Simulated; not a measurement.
Rf2+, configuration [Rn] 5f14 7s1 6f1 (not the ground configuration). All-electron calculation, non-relativistic Kohn-Sham, PBEsol, spin-polarised, spherical densities, point nucleus; open shells are filled with parallel spins first (spin-orbit coupling, left out, can overturn this in heavy ions); relativity is left out, which matters for an element this heavy. Program: a radial shooting solver on a logarithmic mesh with Libxc functionals.

Local quantities along the radius. ELF = 1/(1 + alpha^2) is the electron localisation function; alpha = (tau - tau_W)/tau_unif compares the Pauli kinetic energy density with that of the uniform gas (summed over spins).

```
   r/bohr * ELF (the largest magnitude, 0.999, reaches the edge; | marks zero)
 0.001299 |                                                      *
 0.001804 |                                                      *
 0.002504 |                                                      *
 0.003476 |                                                      *
 0.004826 |                                                      *
 0.006753 |                                                     *
 0.009374 |                                                  *
  0.01301 |                                      *
  0.01807 |                    *
  0.02508 |                     *
  0.03509 |                                   *
  0.04871 |                                   *
  0.06762 |                      *
  0.09388 |                            *
   0.1314 |                                  *
   0.1824 |                   *
   0.2531 |                                    *
   0.3514 |                            *
   0.4878 |                  *
   0.6826 |                                     *
   0.9476 |                       *
    1.315 |                         *
    1.826 |                           *
    2.535 |      *
    3.547 |         *
    4.924 |  *
    6.836 |*
     9.49 *
    13.17 *
```

On this mesh the ELF has minima near r = 0.021, 0.068, 0.18, 0.42, 1.1, 2.5 bohr, which separate the shells, and maxima near 0.041 (0.70), 0.11 (0.65), 0.30 (0.71), 0.68 (0.70), 1.6 (0.57), 3.5 (0.19).

Time and hardware: the run behind this took 0.27 s of wall time on one thread of Arm Neoverse V2. The host was shared with other jobs, which can slow a run.
